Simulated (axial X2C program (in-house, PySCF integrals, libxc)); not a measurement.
**Testing model relations on LiFr**

A bond curve at the CCSD(T) level, two-component, was computed with an in-house all-electron X2C program for linear molecules (integrals from PySCF) (basis Fr dyall-cv3z [16s18p12d6f1g], Li dyall-cv3z [7s8p2d] (cores contracted in-house)) for the state Ω = 0 (closed shell). Its fit gives Re = 3.7005 Å, ωe = 183.3 cm⁻¹, ωexe = 0.981 cm⁻¹ and αe = 1.160e-03 cm⁻¹; the masses are 223.0197 and 7.0160 u. Two-component means X2C with spin–orbit coupling and atomic mean-field Coulomb and Gaunt terms.

Correlated methods: 10 electrons correlated (number of frozen shells: Fr 5 s, 4 p, 3 d, 1 f; Li 1 s), 270 virtual spin orbitals or spinors in MP2, 90 natural virtuals in coupled cluster.

Task: Find the reduced mass, Be and the force constant.

Result: From the CCSD(T) values: μ = 6.8020 u. Be = 16.8576/(μ Re²) = 0.181 cm⁻¹. k = 5.8918×10⁻⁷ μ ωe² = 0.135 mdyn/Å.

Task: Where do the fundamental and the first overtone lie?

Result: ν(1←0) = ωe − 2ωexe = 181.3 cm⁻¹; ν(2←0) = 2ωe − 6ωexe = 360.7 cm⁻¹.

Task: A Morse curve ties αe to the other constants (Pekeris). How well does that hold?

Result: αe(Morse) = 6Be²/ωe × (√(ωexe/Be) − 1) = 1.424e-03 cm⁻¹; the CCSD(T) curve gives 1.160e-03 cm⁻¹, a ratio of 1.23.

Task: Estimate the centrifugal constant by the Kratzer relation.

Result: D = 4Be³/ωe² = 7.06e-07 cm⁻¹.

Task: Give B0, the J = 1←0 line in GHz and the most populated J at 300 K (kT = 208.5 cm⁻¹).

Result: B0 = Be − αe/2 = 0.1804 cm⁻¹; 2B0 = 10.82 GHz; J(max) ≈ √(kT/2B0) − 1/2 = 23.5, so J = 24.

Occupations by symmetry block were frozen at the best pattern of an incomplete PBE0 search. Coupled cluster ran in a truncated set of natural virtual spinors; the MP2 energy of the rest was added. (T) has no such correction and the atoms are truncated less, which lowers De at CCSD(T) by a hundredth of an eV or more.

Timing: the run behind this (2 atoms in its input) took 20 s of wall time on one thread of Arm Neoverse V2. The host was shared, so the time is rough.
